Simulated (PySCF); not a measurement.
Compound: (LiMe)2 ring, C₂H₆Li₂.
Cartesian coordinates in Å at the PBE0-D3(BJ)/def2-SVP level; atoms count from 1:
```
atom  x, y, z in Å
Li1    0.8980    0.2645    0.5530
C2     0.3296    1.3244   -1.1686
Li3   -0.8982   -0.2621   -0.5511
C4    -0.3268   -1.3245    1.1680
H5    -0.5804    1.8436   -1.5447
H6     0.8937    1.0755   -2.0916
H7     0.9036    2.1740   -0.7340
H8    -0.8602   -1.0691    2.1077
H9    -0.9369   -2.1548    0.7450
H10    0.5778   -1.8714    1.5164
```

The closed-shell ground state was solved at several levels (PySCF, density fitting, gas phase, non-relativistic). The dipole stays under 0.02 D at every level.

```tsv
level	basis functions	total energy (Eh)	HOMO (eV)	LUMO (eV)	gap (eV)
PBE0/pcSseg-1	88	-94.6950	-5.51	-0.36	5.15
wB97X-D/pcSseg-1	88	-94.8198	-7.36	0.97	8.33
CAM-B3LYP/def2-SVPD	112	-94.7189	-6.97	-0.08	6.89
```

(1) What might B3LYP/pcJ-1 (136 basis functions) give for the same quantities?

(2) Over all these levels, which gives the widest orbital gap and which the narrowest?

## Answers

(1) Total energy -94.8890 Eh, HOMO -5.35 eV, LUMO -0.59 eV, gap 4.76 eV.

(2) wB97X-D/pcSseg-1 (range-separated hybrid) has the widest, 8.33 eV, and B3LYP/pcJ-1 (global hybrid, 20 % exact exchange) the narrowest, 4.76 eV. Functional and basis both differ between the two, so the spread mixes both effects.

wB97X-D is run here without its empirical dispersion term; that term would change no orbital, density or response property at a fixed geometry.

Wall time of the runs with 10 atoms in the input: PBE0/pcSseg-1 NMR shielding, 3.3 s; wB97X-D/pcSseg-1 NMR shielding, 3.3 s; B3LYP/pcJ-1 indirect spin-spin coupling, 3.8 s; TDDFT CAM-B3LYP/def2-SVPD, 5.2 s. They ran on one thread (processor not recorded). Each time covers all that its run computed.
